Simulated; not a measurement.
Isoelectronic series with 68 electrons, all held in the configuration [Xe] 4f12 6s2, which need not be the ground one along the series. All-electron calculation, scalar-relativistic Kohn-Sham, r2SCAN, spin-polarised, spherical densities, finite nucleus; open shells are filled with parallel spins first (spin-orbit coupling, left out, can overturn this in heavy ions); meta-GGA in the generalised Kohn-Sham scheme; Fermi nuclear charge, rms radius of each element as measured or else 0.836 A^(1/3) + 0.57 fm. Program: a radial shooting solver on a logarithmic mesh with Libxc functionals. Total energies (hartree) and orbital eigenvalues (eV):

| ion | E (hartree) | 4f down | 6s down | 6s up | 4f up |
|---|---|---|---|---|---|
| Er | -13086.4014 | -2.0040 | -3.8847 | -3.9535 | -4.0506 |
| Os8+ | -17230.6751 | -204.1346 | -96.0703 | -96.3739 | -207.2558 |
| Po16+ | -22085.6781 | -541.9688 | -255.5135 | -255.9893 | -546.0276 |
| U24+ | -27710.9415 | -996.5844 | -477.3494 | -477.9908 | -1001.536 |
| Fm32+ | -34193.5807 | -1563.049 | -763.7605 | -764.5737 | -1568.871 |
| Hs40+ | -41654.1985 | -2239.158 | -1119.956 | -1120.952 | -2245.836 |
| Lv48+ | -50267.3912 | -3023.633 | -1554.301 | -1555.488 | -3031.157 |

4f down drops below 6s down between Er and Os8+.

Timing: 7 timed runs behind this took 0.33 to 1 s of wall time each (median 0.34 s), on one thread (processor not recorded).
